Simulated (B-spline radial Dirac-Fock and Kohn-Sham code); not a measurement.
## Photoelectron lines of Np at 4620 eV

System: the free neptunium atom, configuration [Rn] 5f4 6d1 7s2.

Input file task.json (cfg lists n, l and occupation; rrms is the nuclear radius in fm):

```json
{"items": [{
  "Z": 93,
  "q": 0,
  "cfg": [[1, 0, 2], [2, 0, 2], [2, 1, 6], [3, 0, 2], [3, 1, 6], [3, 2, 10], [4, 0, 2], [4, 1, 6], [4, 2, 10], [4, 3, 14], [5, 0, 2], [5, 1, 6], [5, 2, 10], [5, 3, 4], [6, 0, 2], [6, 1, 6], [6, 2, 1], [7, 0, 2]],
  "A": 237,
  "rrms": 5.7436,
  "do": ["binding", "quiet", "photo"],
  "hv": [40.5, 41.8, 57.5, 212.0, 213.0, 308.0, 326.0, 380.0, 428.0, 579.0, 717.0, 875.0, 1440.0, 1930.0, 2120.0, 2150.0, 2920.0, 3060.0, 3480.0, 4420.0, 4620.0, 22900.0, 29200.0, 52200.0]
}]}
```

Run with: `python xray_run.py task.json out`

Method: Dirac-Hartree-Slater photoionisation with all multipoles and Dirac-Fock thresholds. Computed with an atomic code on a B-spline grid. The asymmetry parameter β is from the dipole term alone. Kinetic energies are from the vacuum level. Open shells are spread statistically over j, without multiplet splitting.

The last column is dσ/dΩ = σ/(4π) · [1 − (β/2) P₂(cos θ)] at θ = 90° from the beam of unpolarised light.

| subshell | electrons | binding (eV) | kinetic (eV) | σ (kb) | β | dσ/dΩ (kb/sr) |
| --- | --- | --- | --- | --- | --- | --- |
| 3p3/2 | 4 | 4448.0 | 172.0 | 66.4 | 0.51 | 5.96 |
| 3d3/2 | 4 | 3858.1 | 761.9 | 110 | 0.72 | 10.4 |
| 3d5/2 | 6 | 3672.9 | 947.1 | ? | ? | ? |
| 4s | 2 | 1514.2 | 3105.8 | 6.16 | 1.76 | 0.706 |
| 4p1/2 | 2 | 1343.7 | 3276.3 | 7.88 | 1.65 | 0.885 |
| 4p3/2 | 4 | 1097.8 | 3522.2 | 18.7 | 1.63 | 2.09 |
| 4d3/2 | 4 | 826.0 | 3794.0 | 19.4 | 1.38 | 2.07 |
| 4d5/2 | 6 | 780.9 | 3839.1 | 26.2 | 1.37 | 2.80 |
| 4f5/2 | 6 | 421.5 | 4198.5 | 8.62 | 1.04 | 0.865 |
| 4f7/2 | 8 | 410.1 | 4209.9 | 10.6 | 1.01 | 1.06 |
| 5s | 2 | 349.3 | 4270.7 | 1.74 | 1.78 | 0.199 |
| 5p1/2 | 2 | 280.5 | 4339.5 | 2.05 | 1.72 | 0.233 |
| 5p3/2 | 4 | 222.4 | 4397.6 | 4.50 | 1.70 | 0.511 |
| 5d3/2 | 4 | 118.6 | 4501.4 | 3.70 | 1.44 | 0.400 |
| 5d5/2 | 6 | 109.9 | 4510.1 | 4.94 | 1.39 | 0.530 |
| 5f5/2 | 1.71 | 7.44 | 4612.6 | 0.239 | 1.05 | 0.0240 |
| 5f7/2 | 2.29 | 6.54 | 4613.5 | 0.287 | 1.01 | 0.0286 |
| 6s | 2 | 57.48 | 4562.5 | 0.367 | 1.78 | 0.0422 |
| 6p1/2 | 2 | 35.42 | 4584.6 | 0.368 | 1.73 | 0.0419 |
| 6p3/2 | 4 | 25.53 | 4594.5 | 0.731 | 1.71 | 0.0830 |
| 6d3/2 | 0.4 | 4.66 | 4615.3 | 0.0261 | 1.45 | 0.00283 |
| 6d5/2 | 0.6 | 4.39 | 4615.6 | 0.0312 | 1.40 | 0.00335 |
| 7s | 2 | 5.33 | 4614.7 | 0.0367 | 1.78 | 0.00422 |

Question: What are σ and β for 3d5/2?

Answer: σ = 150 kb, the largest of all subshells and 34 % of the total, and β = 0.95, which gives dσ/dΩ = 14.8 kb/sr.

Run: 5.1 s of CPU time on 1 thread of Neoverse-V1 (shared host), peak memory 0.48 GiB.
